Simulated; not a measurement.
```yaml
crystal:
  periodic: [false, false, false]
  atoms:
    - {symbol: Pt, position_ang: [2.606205, -1.366692, 0.724779]}
    - {symbol: H, position_ang: [2.876704, -1.573586, -0.829700]}
    - {symbol: P, position_ang: [2.239454, 0.866688, 0.174053]}
    - {symbol: C, position_ang: [1.034195, 1.478730, 1.325524]}
    - {symbol: C, position_ang: [-0.140410, 2.113152, 0.940810]}
    - {symbol: C, position_ang: [-0.548106, 2.274211, -0.402321]}
    - {symbol: C, position_ang: [0.205557, 1.793699, -1.496839]}
    - {symbol: C, position_ang: [1.409763, 1.110460, -1.374215]}
    - {symbol: H, position_ang: [1.284246, 1.355884, 2.391461]}
    - {symbol: H, position_ang: [-0.805758, 2.500297, 1.731608]}
    - {symbol: H, position_ang: [-1.502049, 2.785498, -0.605048]}
    - {symbol: H, position_ang: [-0.201657, 1.952600, -2.510135]}
    - {symbol: H, position_ang: [1.928302, 0.748833, -2.276798]}
    - {symbol: Cl, position_ang: [2.694320, -1.315438, 3.098179]}
    - {symbol: P, position_ang: [0.531056, -2.333512, 0.292677]}
    - {symbol: C, position_ang: [-0.612656, -1.602389, 1.437176]}
    - {symbol: C, position_ang: [-1.802869, -0.998574, 1.051378]}
    - {symbol: C, position_ang: [-2.202704, -0.827621, -0.292739]}
    - {symbol: C, position_ang: [-1.418502, -1.254715, -1.387882]}
    - {symbol: C, position_ang: [-0.179431, -1.872008, -1.265265]}
    - {symbol: H, position_ang: [-0.340160, -1.677734, 2.501986]}
    - {symbol: H, position_ang: [-2.469471, -0.611017, 1.840866]}
    - {symbol: H, position_ang: [-3.162472, -0.327931, -0.496816]}
    - {symbol: H, position_ang: [-1.805998, -1.062639, -2.403091]}
    - {symbol: H, position_ang: [0.382440, -2.156206, -2.169629]}
basis:
  gaussian: {orbitals: def2-TZVP, initial_orbitals: start.molden}
magnetization: {spin_polarized: true, initial_magnetization: 2}
hamiltonian: {xc: pbe0, dispersion: d4}
scf: {omitted_lower_state_checks: [starts]}
output: {orbitals: {seedname: orbitals}}
```

The file start.molden holds the orbitals of an earlier run on this structure, at another level or in another basis.

```sh
$ dft run in.yaml --threads 6 --pin off --events-out ev --progress --plain --max-ram 7833MiB
```

Task: Does this run fit into the memory that it is given?

Result: No. It has 527 basis functions, and the program plans for 10 GiB where 8 GiB are given.

The PBE0-D4/def2-TZVP single point behind this (25 atoms in its input) lasted 36 s of wall time on 6 threads of AMD EPYC. The host was shared, and the program was a development build.
